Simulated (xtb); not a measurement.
Intended: harmonic frequencies and thermochemistry of Al2Cl4F2, singlet, starting from a GFN2-xTB geometry (such geometries of metal compounds can be far from the true shape), atoms displaced at random by about 0.06 Å a coordinate, GFN2-xTB (xtb).

xtb was given this input:
```
$ xtb mol.xyz --gfn 2 --chrg 0 --uhf 0 --hess --json

# file mol.xyz
8

Al     1.35368288     0.06290940     0.01592721
Al    -1.49175171     0.06367511    -0.03403343
F     -0.01400729     1.23222470     0.01369704
Cl     2.07191180     0.04668900     1.88999258
Cl     2.18669477    -0.06890759    -1.86722308
F      0.00545768    -1.16868944     0.06908911
Cl    -2.23066924    -0.02953474     1.92004314
Cl    -2.07703973    -0.17850669    -1.86139681
```

Output, abridged:

```
   ID    Z sym.   atoms
    1   13 Al     1, 2
    2    9 F      3, 6
    3   17 Cl     4, 5, 7, 8

           -------------------------------------------------
          |                Calculation Setup                |
           -------------------------------------------------

           -------------------------------------------------
          |                 G F N 2 - x T B                 |
           -------------------------------------------------

          ...................................................
          :                      SETUP                      :
          :.................................................:
          :  # basis functions                  68          :
          :  # atomic orbitals                  62          :
          :  # shells                           22          :
          :  # electrons                        48          :
          :  max. iterations                   250          :
          :  Hamiltonian                  GFN2-xTB          :
          :  restarted?                      false          :
          :  GBSA solvation                  false          :
          :  PC potential                    false          :
          :  electronic temp.          300.0000000     K    :
          :  accuracy                    1.0000000          :
          :  -> integral cutoff          0.2500000E+02      :
          :  -> integral neglect         0.1000000E-07      :
          :  -> SCF convergence          0.1000000E-05 Eh   :
          :  -> wf. convergence          0.1000000E-03 e    :
          :  Broyden damping             0.4000000          :
          :  net charge                          0          :
          :  unpaired electrons                  0          :
          ...................................................

 iter      E             dE          RMSdq      gap      omega  full diag
   1    -30.2022549 -0.302023E+02  0.181E+01    6.89       0.0  T
   2    -30.3076941 -0.105439E+00  0.128E+01    5.92       1.0  T
   3    -30.3022139  0.548018E-02  0.498E+00    5.32       1.0  T
   4    -30.3269419 -0.247280E-01  0.154E+00    5.96       1.0  T
   5    -30.3329911 -0.604925E-02  0.196E+00    5.58       1.0  T
   6    -30.3351015 -0.211035E-02  0.332E-01    5.69       1.0  T
   7    -30.3351334 -0.319474E-04  0.155E-01    5.74       1.0  T
   8    -30.3351286  0.484649E-05  0.150E-01    5.72       1.0  T
[...]
         :: total energy             -30.270037937537 Eh    ::
[...]
       9    253.51    -0.50865 ( 99.85%)    -0.57561 (  0.15%)    -0.50875
   ------------------------------------------------------------------------

   temp. (K)  partition function   enthalpy   heat capacity  entropy
                                   cal/mol     cal/K/mol   cal/K/mol   J/K/mol
 298.15  VIB  0.130E+04             4691.294     25.516     29.761
         ROT  0.184E+07              888.752      2.981     31.644
         INT  0.240E+10             5580.046     28.497     61.405
         TR   0.346E+28             1481.254      4.968     42.230
         TOT                        7061.3000    33.4649   103.6347   433.6077

       T/K    H(0)-H(T)+PV         H(T)/Eh          T*S/Eh         G(T)/Eh
   ------------------------------------------------------------------------
    298.15    0.112529E-01    0.223664E-01    0.492402E-01   -0.268738E-01
   ------------------------------------------------------------------------

         :::::::::::::::::::::::::::::::::::::::::::::::::::::
         ::                  THERMODYNAMIC                  ::
         :::::::::::::::::::::::::::::::::::::::::::::::::::::
         :: total free energy         -30.296911742995 Eh   ::
         ::.................................................::
         :: total energy              -30.270037938472 Eh   ::
         :: zero point energy           0.011113498896 Eh   ::
         :: G(RRHO) w/o ZPVE           -0.037987303420 Eh   ::
         :: G(RRHO) contrib.           -0.026873804523 Eh   ::
         :::::::::::::::::::::::::::::::::::::::::::::::::::::
imag cut-off (cm-1) :    5.00
 found            2  significant imaginary frequencies
 writing imag mode distorted coords to xtbhess.xyz
 for further optimization.

           -------------------------------------------------
          | TOTAL ENERGY              -30.270037938472 Eh   |
          | TOTAL ENTHALPY            -30.247671541821 Eh   |
          | TOTAL FREE ENERGY         -30.296911742995 Eh   |
          | GRADIENT NORM               0.078699920306 Eh/α |
          | HOMO-LUMO GAP               5.743504721191 eV   |
           -------------------------------------------------
########################################################################
[WARNING] Runtime exception occurred
-1- hessian_numhess: Hessian on incompletely optimized geometry!
########################################################################

normal termination of xtb
```

**Question.** Why isn't this the intended calculation, and what should change?

**Answer.** --hess was run on a geometry that wasn't optimised. The run ends without an error, but with the wrong result: -30.27004 Eh against -30.27875 Eh for the correct input (5.47 kcal/mol). Signs: gap 5.74 eV in place of 6.44 eV; gradient norm 0.079 Eh/bohr in place of 0.001 Eh/bohr. Mend: use --ohess.
```diff
-$ xtb mol.xyz --gfn 2 --chrg 0 --uhf 0 --hess --json
+$ xtb mol.xyz --gfn 2 --chrg 0 --uhf 0 --ohess --json
```
